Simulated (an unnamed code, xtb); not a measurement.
Energy difference R1 + 2 R2 + 3 R3 → 5 P1 + P2, each structure at its B3LYP-D3(BJ)/def2-SVP stationary point, reached from a drawn start (curvature not checked).
R1: CH4 (SMILES C), charge 0, multiplicity 1.
P1, H2 (SMILES [H][H]) (charge 0, multiplicity 1):
```xyz
2

H      0.0000     0.0000     0.3804
H      0.0000     0.0000    -0.3804
```
R2, H2O (SMILES O) (charge 0, multiplicity 1, Z-matrix in Å and degrees):
```
O
H 1 0.9667
H 1 0.9667 2 103.09
```
R3: SiH4 (SMILES [SiH4]), charge 0, multiplicity 1.
P2, CH10O2Si3 (SMILES C[SiH](O[SiH3])O[SiH3]) (charge 0, multiplicity 1, Z-matrix in Å and degrees):
```
Si
O 1 1.6602
Si 2 1.6599 1 143.81
O 1 1.6605 2 108.94 3 21.49
Si 4 1.6604 1 146.39 2 61.75
H 1 1.4861 2 107.16 3 139.73
H 3 1.4875 2 108.45 1 -176.49
H 5 1.4886 4 108.87 1 142.70
H 5 1.4900 8 109.24 4 -119.85
H 3 1.4923 7 109.44 2 -120.35
H 3 1.4923 7 109.29 10 -118.92
H 5 1.4928 8 109.33 9 -119.26
C 1 1.8602 6 112.69 2 -121.41
H 13 1.1016 1 110.79 6 61.00
H 13 1.1018 14 108.33 1 121.72
H 13 1.1018 14 108.31 15 117.09
```

P less R. No zero-point or thermal terms. One arrangement of each flexible species, with no search for the lowest.

Run with the unnamed code with Gaussian orbitals; xtb for the GFN methods. No computed number here is a measurement.

Q: One of these levels gives -224.4 kJ/mol for the reaction energy. Which?
A. GFN2-xTB
B. r2SCAN/def2-TZVPP
C. HF/cc-pV(Q+d)Z

A: A, GFN2-xTB. The others give -265.0 (HF/cc-pV(Q+d)Z), -303.8 (r2SCAN/def2-TZVPP)
